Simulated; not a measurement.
`BC[NH][GeH3]` + H₂O → `OC[NH][GeH3]` + BH₃  (formal hydrolysis of a C–B bond)

Gas-phase electronic energies from the program, PBE0-D4/def2-TZVP geometries. CBS: MP2 limit from def2 TZ/QZ plus the TZ coupled-cluster correction, frozen cores. This one scheme is used for every species. DFT in def2-TZVPP. For Ge outer-core shells are correlated without core-valence functions, which leaves a few kJ/mol of doubt a bond. Scalar relativity is left out up to krypton. One conformer a species, not always the lowest.

CCSD(T)/CBS gives +14.0 kcal/mol.

**Question.** Another level gave +16.0 kcal/mol. Which?
A. PBE0-D4/def2-TZVPP
B. PBE-D4/def2-TZVPP
C. CCSD/def2-TZVPP
D. CCSD(T)/def2-TZVPP

**Answer.** A. PBE0-D4 16.0, CCSD(T)/def2-TZVPP 12.3, CCSD/def2-TZVPP 11.3, PBE-D4 17.7 kcal/mol.

Largest T1 diagnostic among the species: 0.012.

In def2-TZVPP, CCSD(T) changes the Hartree–Fock value by +8.1 kcal/mol (the triples alone add +1.1 kcal/mol) and MP2 changes it by +9.4 kcal/mol. From PBE to PBE0 (25 % exact exchange), in def2-TZVPP and without D4, ΔE moves by −1.7 kcal/mol.

CCSD(T)/CBS has its own doubt, a few kJ/mol and more with outer-core shells, so smaller differences from it don't rank the levels.

Wall times of runs on species here (3 to 12 atoms): PBE-D4/def2-TZVPP single point (4 runs), 0.25 to 2.5 s each; CCSD(T)/def2-TZVPP single point (4 runs), 0.3 s to 3.1 min each. They ran on 2 to 4 threads of Arm Neoverse V1 or Arm Neoverse V2 (where recorded). Some hosts were shared, and the program was a development build.
